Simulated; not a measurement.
**Nudged elastic band run: F₃H₃OSZr**

input.yaml

```yaml
crystal:
  periodic: [false, false, false]
  atoms:
    - { symbol: Zr, position_ang: [-0.830588, 0.165784, -0.02491] }
    - { symbol: S, position_ang: [0.442774, -1.868077, 0.651101] }
    - { symbol: F, position_ang: [-2.587235, -0.577201, 0.040494] }
    - { symbol: F, position_ang: [-0.922885, 1.51714, 1.327981] }
    - { symbol: F, position_ang: [-0.703611, 0.755333, -1.856764] }
    - { symbol: H, position_ang: [2.158568, 0.605932, 0.227178] }
    - { symbol: O, position_ang: [1.394372, 0.878569, -0.299935] }
    - { symbol: H, position_ang: [-0.638252, -2.518188, 1.143882] }
    - { symbol: H, position_ang: [1.686757, 1.040807, -1.208928] }
basis:
  gaussian: { orbitals: def2-SVP }
hamiltonian:
  xc: b3lyp
  dispersion: d4
neb:
  order_check: false
  images: 5
  f_tol: 0.05
  max_iterations: 60
  final_atoms:
    - { symbol: Zr, position_ang: [-0.79309749, 0.63945911, -0.40332272] }
    - { symbol: S, position_ang: [0.16385903, -1.70047312, 1.24849681] }
    - { symbol: F, position_ang: [-1.55713254, -0.90690184, -1.26390254] }
    - { symbol: F, position_ang: [-1.29791068, 1.07786726, 1.40464525] }
    - { symbol: F, position_ang: [-1.66543351, 2.04642278, -1.36438361] }
    - { symbol: H, position_ang: [1.0207178, -2.24417591, 0.35336595] }
    - { symbol: O, position_ang: [1.07575768, 0.90503298, -0.78270929] }
    - { symbol: H, position_ang: [1.15476666, -1.08032959, 1.93046468] }
    - { symbol: H, position_ang: [1.89837303, 1.26319733, -1.12255553] }
  initial_path:
    images:
      - { positions_ang: [[-0.830588, 0.165784, -0.02491], [0.442774, -1.868077, 0.651101], [-2.587235, -0.577201, 0.040494], [-0.922885, 1.51714, 1.327981], [-0.703611, 0.755333, -1.856764], [2.158568, 0.605932, 0.227178], [1.394372, 0.878569, -0.299935], [-0.638252, -2.518188, 1.143882], [1.686757, 1.040807, -1.208928]] }
      - { positions_ang: [[-0.92892168, 0.28370435, -0.08434783], [0.48096546, -1.92035465, 0.53955206], [-2.57146851, -0.60523146, -0.03722672], [-1.06478969, 1.53828308, 1.31649144], [-0.8074003, 0.92686028, -1.86846737], [1.9396589, 0.23057606, 0.17634643], [1.42953373, 0.83201376, -0.23866383], [-0.27388704, -2.27942808, 1.30741531], [1.79620913, 0.99367566, -1.11100049]] }
      - { positions_ang: [[-1.02725535, 0.4016247, -0.14378566], [0.51915693, -1.97263229, 0.42800312], [-2.55570203, -0.63326192, -0.11494744], [-1.20669438, 1.55942615, 1.30500188], [-0.9111896, 1.09838757, -1.88017073], [1.72074981, -0.14477988, 0.12551487], [1.46469545, 0.78545852, -0.17739267], [0.09047792, -2.04066817, 1.47094862], [1.90566125, 0.94654432, -1.01307298]] }
      - { positions_ang: [[-1.12558903, 0.51954505, -0.20322349], [0.55734839, -2.02490994, 0.31645418], [-2.53993554, -0.66129238, -0.19266816], [-1.34859907, 1.58056923, 1.29351232], [-1.0149789, 1.26991485, -1.8918741], [1.50184071, -0.52013583, 0.0746833], [1.49985718, 0.73890328, -0.1161215], [0.45484289, -1.80190825, 1.63448193], [2.01511338, 0.89941298, -0.91514548]] }
      - { positions_ang: [[-1.01475852, 0.5595164, -0.26992323], [0.42618527, -1.91676433, 0.62713506], [-2.21233454, -0.7431622, -0.54974629], [-1.33170294, 1.41300191, 1.33055663], [-1.2317971, 1.52875083, -1.71604394], [1.34146641, -1.09481585, 0.16757752], [1.35849068, 0.79427984, -0.33831743], [0.68815081, -1.56138203, 1.73314284], [1.97619993, 1.02067443, -0.98428216]] }
      - { positions_ang: [[-0.903928, 0.59948776, -0.33662298], [0.29502215, -1.80861873, 0.93781593], [-1.88473354, -0.82503202, -0.90682442], [-1.31480681, 1.24543459, 1.36760094], [-1.4486153, 1.7875868, -1.54021377], [1.18109211, -1.66949588, 0.26047174], [1.21712418, 0.84965641, -0.56051336], [0.92145874, -1.32085581, 1.83180376], [1.93728648, 1.14193588, -1.05341884]] }
      - { positions_ang: [[-0.79309749, 0.63945911, -0.40332272], [0.16385903, -1.70047312, 1.24849681], [-1.55713254, -0.90690184, -1.26390254], [-1.29791068, 1.07786726, 1.40464525], [-1.66543351, 2.04642278, -1.36438361], [1.0207178, -2.24417591, 0.35336595], [1.07575768, 0.90503298, -0.78270929], [1.15476666, -1.08032959, 1.93046468], [1.89837303, 1.26319733, -1.12255553]] }
```

Command:

```bash
$ dft run input.yaml --threads 2 --pin off --max-ram 3072MiB --backend cpu --events-out ev --progress --plain --runs-dir out
```

Output, in part (warnings, iteration lines, the closing report on the highest movable image, with atoms numbered from 0):

```
NEB end point (image 0): max|allowed force component| = 2.856e-2 eV/Å (the criterion of neb.relax_end_points is 1.000e-2)
NEB end point (image 6): max|allowed force component| = 1.409e-2 eV/Å (the criterion of neb.relax_end_points is 1.000e-2)
NEB iter   1: max|band force component| = 1.108e1 eV/Å  barrier→ = 2.6321 eV  barrier← = 2.6482 eV  Δτ_max = 0.2000 Å  (204 SCF iters)
NEB iter   2: max|band force component| = 3.785e0 eV/Å  barrier→ = 1.0241 eV  barrier← = 1.0402 eV  Δτ_max = 0.2000 Å  (179 SCF iters)
NEB iter   3: max|band force component| = 1.912e0 eV/Å  barrier→ = 0.8535 eV  barrier← = 0.8696 eV  Δτ_max = 0.2000 Å  (168 SCF iters)
NEB iter   4: max|band force component| = 7.105e-1 eV/Å  barrier→ = 0.7007 eV  barrier← = 0.7168 eV  Δτ_max = 0.2000 Å  (167 SCF iters)
NEB iter   5: max|band force component| = 7.707e-1 eV/Å  barrier→ = 0.6022 eV  barrier← = 0.6184 eV  Δτ_max = 0.1000 Å  (153 SCF iters)
NEB iter   6: max|band force component| = 1.129e0 eV/Å  barrier→ = 0.5457 eV  barrier← = 0.5618 eV  Δτ_max = 0.0509 Å  (154 SCF iters)
NEB iter   7: max|band force component| = 5.585e-1 eV/Å  barrier→ = 0.4540 eV  barrier← = 0.4702 eV  Δτ_max = 0.1028 Å  (155 SCF iters)
NEB iter   8: max|band force component| = 1.866e0 eV/Å  barrier→ = 0.3941 eV  barrier← = 0.4103 eV  Δτ_max = 0.0498 Å  (153 SCF iters)
NEB iter   9: max|band force component| = 5.120e-1 eV/Å  barrier→ = 0.3246 eV  barrier← = 0.3408 eV  CI = image 3  Δτ_max = 0.1006 Å  (160 SCF iters)
NEB iter  10: max|band force component| = 5.810e-1 eV/Å  barrier→ = 0.4155 eV  barrier← = 0.4317 eV  CI = image 3  Δτ_max = 0.1004 Å  (153 SCF iters)
NEB iter  11: max|band force component| = 5.907e-1 eV/Å  barrier→ = 0.4496 eV  barrier← = 0.4658 eV  CI = image 3  Δτ_max = 0.1927 Å  (154 SCF iters)
NEB iter  12: max|band force component| = 6.374e-1 eV/Å  barrier→ = 0.4340 eV  barrier← = 0.4502 eV  CI = image 3  Δτ_max = 0.0965 Å  (161 SCF iters)
NEB iter  13: max|band force component| = 5.719e-1 eV/Å  barrier→ = 0.4879 eV  barrier← = 0.5041 eV  CI = image 3  Δτ_max = 0.1930 Å  (154 SCF iters)
NEB iter  14: max|band force component| = 5.505e-1 eV/Å  barrier→ = 0.5100 eV  barrier← = 0.5261 eV  CI = image 3  Δτ_max = 0.1735 Å  (159 SCF iters)
NEB iter  15: max|band force component| = 4.668e-1 eV/Å  barrier→ = 0.6280 eV  barrier← = 0.6442 eV  CI = image 3  Δτ_max = 0.1178 Å  (154 SCF iters)
NEB iter  16: max|band force component| = 3.831e-1 eV/Å  barrier→ = 0.5963 eV  barrier← = 0.6124 eV  CI = image 3  Δτ_max = 0.0912 Å  (159 SCF iters)
NEB iter  17: max|band force component| = 3.103e-1 eV/Å  barrier→ = 0.5695 eV  barrier← = 0.5857 eV  CI = image 3  Δτ_max = 0.0634 Å  (156 SCF iters)
NEB iter  18: max|band force component| = 1.225e-1 eV/Å  barrier→ = 0.5603 eV  barrier← = 0.5765 eV  CI = image 3  Δτ_max = 0.1267 Å  (160 SCF iters)
NEB iter  19: max|band force component| = 1.073e-1 eV/Å  barrier→ = 0.5543 eV  barrier← = 0.5705 eV  CI = image 3  Δτ_max = 0.0770 Å  (158 SCF iters)
NEB iter  20: max|band force component| = 6.209e-2 eV/Å  barrier→ = 0.5509 eV  barrier← = 0.5671 eV  CI = image 3  Δτ_max = 0.1967 Å  (150 SCF iters)
NEB iter  21: max|band force component| = 2.210e-1 eV/Å  barrier→ = 0.5498 eV  barrier← = 0.5660 eV  CI = image 3  Δτ_max = 0.0994 Å  (144 SCF iters)
NEB iter  22: max|band force component| = 4.612e-2 eV/Å  barrier→ = 0.5493 eV  barrier← = 0.5654 eV  CI = image 3  Δτ_max = 0.0000 Å  (302 SCF iters)
Total energy: -22360.74223468 eV, -821.7421204689 hartree
Atom 0 at    -0.884994     0.396824    -0.204062 Å, force    -0.003638    -0.015026    -0.041732 eV/Å
Atom 1 at     0.446222    -1.797119     0.909770 Å, force     0.001167     0.020642    -0.003956 eV/Å
Atom 2 at    -2.156638    -0.693464    -1.107607 Å, force     0.002537     0.011157     0.001193 eV/Å
Atom 3 at    -1.436487     0.999839     1.517308 Å, force    -0.001064    -0.001409     0.025811 eV/Å
Atom 4 at    -0.949274     2.025812    -1.206385 Å, force     0.004021    -0.008979     0.003802 eV/Å
Atom 5 at     1.290860    -0.772769    -0.031017 Å, force    -0.015404    -0.008290     0.012377 eV/Å
Atom 6 at     1.152273     0.251050    -0.720987 Å, force     0.023722     0.006555     0.002212 eV/Å
Atom 7 at     0.721846    -1.152125     2.068422 Å, force     0.003372    -0.006795     0.009196 eV/Å
Atom 8 at     1.816092     0.742051    -1.225342 Å, force    -0.014712     0.002145    -0.008903 eV/Å
Dipole moment:     0.705865     0.119491    -0.068400 e Å
```

The forces met the threshold. A vibrational analysis at the climbing image gives one clearly imaginary mode, 991i cm⁻¹: a first-order saddle point. The orbitals stay closed-shell, which can raise the energy where a bond breaks towards radicals; this wasn't checked here.

Final band (atoms are numbered from 1 in the order of the input):

```tsv
image	path coordinate (Å)	energy (eV)	H6–O7 (Å)	S2–H6 (Å)
0	0.00	0.00	0.97	3.04
1	1.39	0.09	0.97	2.67
2	2.78	0.19	0.98	2.50
3	4.17	0.55	1.24	1.63
4	5.01	0.08	2.06	1.36
5	5.85	0.00	2.91	1.35
6	6.69	-0.02	3.35	1.35
```

The run took 3 min on 2 threads of AMD EPYC 9R45 96-Core Processor (Zen 5) (shared host), peak memory 0.34 GiB.
